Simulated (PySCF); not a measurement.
Positional isomers: styrene trifluoromethyl. Isolated molecules, 0 K electronic values unless said otherwise. One relaxed conformer stands for each flexible species; it need not be the lowest. Strings in code marks are SMILES.

All values below come from PBE-D3(BJ)/def2-TZVP // PBE0-D3(BJ)/def2-SVP (PySCF 2.14.0). All candidates: neutral, multiplicity 1. Delta-SCF ions had no search for a lower state. Excitations are Tamm–Dancoff values on a coarser integration grid. The basis has no diffuse functions, so Rydberg states are missing or too high.

```
Property                                  Result
--------------------------------------  --------
vertical ionisation energy (Delta-SCF)   8.63 eV
S1 excitation (TDA)                      4.42 eV
LUMO                                    -2.55 eV
```

Task: Which member has these values?
(A) `FC(F)(F)/C=C/c1ccccc1` (C–C–C–C torsion 180°)
(B) `C=Cc1ccccc1C(F)(F)F` (C–C–C–C torsion 27°)
(C) `C=Cc1cccc(C(F)(F)F)c1` (C–C–C–C torsion 180°)

Result: A, `FC(F)(F)/C=C/c1ccccc1` (C–C–C–C torsion 180°). The others give `C=Cc1ccccc1C(F)(F)F` (C–C–C–C torsion 27°): 8.61 eV, 4.49 eV, -2.31 eV; `C=Cc1cccc(C(F)(F)F)c1` (C–C–C–C torsion 180°): 8.57 eV, 4.40 eV, -2.37 eV
